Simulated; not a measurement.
ClH5N2OSi, SMILES `N[Si](N)(O)Cl`. The species carries charge 0 and has multiplicity 1.

```json
{"atom": "N1", "x (Å)": "-1.175", "y (Å)": "0.379", "z (Å)": "0.968"}
{"atom": "Si2", "x (Å)": "-0.083", "y (Å)": "0.005", "z (Å)": "-0.263"}
{"atom": "N3", "x (Å)": "1.485", "y (Å)": "0.118", "z (Å)": "0.366"}
{"atom": "O4", "x (Å)": "-0.625", "y (Å)": "-1.428", "z (Å)": "-0.840"}
{"atom": "Cl5", "x (Å)": "-0.024", "y (Å)": "1.282", "z (Å)": "-1.902"}
{"atom": "H6", "x (Å)": "-1.026", "y (Å)": "1.172", "z (Å)": "1.568"}
{"atom": "H7", "x (Å)": "-2.145", "y (Å)": "0.124", "z (Å)": "0.892"}
{"atom": "H8", "x (Å)": "2.266", "y (Å)": "0.380", "z (Å)": "-0.210"}
{"atom": "H9", "x (Å)": "1.757", "y (Å)": "-0.412", "z (Å)": "1.177"}
{"atom": "H10", "x (Å)": "-0.430", "y (Å)": "-1.620", "z (Å)": "-1.758"}
```

(1) List the harmonic frequencies (cm⁻¹, unscaled) at PBE0-D4/def2-TZVP. (An estimate is asked.)

(2) Is this a minimum?

(3) Give the ideal-gas thermochemistry at 298.15 K and 1 bar (rigid rotor, harmonic oscillator; point group C1, symmetry number 1).

(4) And at 400, 500, 600, 800 and 1000 K?

## Answers

(1) Computed: 161, 197, 262, 275, 289, 308, 338, 354, 396, 439, 506, 790, 812, 844, 866, 967, 981, 1571, 1576, 3621, 3626, 3723, 3727, 3932.

(2) Yes, all 24 modes are real.

(3) Zero-point energy 182.8 kJ/mol; H(298) − E = 205.5 kJ/mol; entropy 350.6 J/(mol·K), of which translation 167.8, rotation 113.6, vibration 69.3; G(298) − E = 101.0 kJ/mol.

(4) 
```tsv
T (K)	H − E (kJ/mol)	S (J/mol/K)	G − E (kJ/mol)
400	218.9	389.1	63.2
500	233.5	421.7	22.7
600	249.2	450.2	-21.0
800	282.8	498.4	-116.0
1000	318.5	538.3	-219.8
```

Wall times of runs on this molecule (10 atoms): PBE0-D4/def2-TZVP relaxation, 12 s; PBE0-D4/def2-TZVP vibrational analysis, 53 s. They ran on 4 threads of AMD EPYC 9R45. The hosts were shared, so the times are rough. The program was a development build.
